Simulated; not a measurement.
Input:

Input:
```yaml
crystal:
  periodic: [false, false, false]
  atoms:
    - {symbol: Pt, position_ang: [-0.00000000, -0.00000000, -0.01938769]}
    - {symbol: H, position_ang: [0.00000000, 0.00000000, 1.51223965]}
basis:
  gaussian:
    orbitals: def2-TZVPD
hamiltonian:
  xc: {name: PBE}
total_charge: -1
```

### Question
What final total energy does it print?

### Answer
-120.00170 Eh (PBE/def2-TZVPD). The basis has 52 functions.

This state (charge -1, singlet) is run at the relaxed geometry of the species with charge 0 and multiplicity 2.
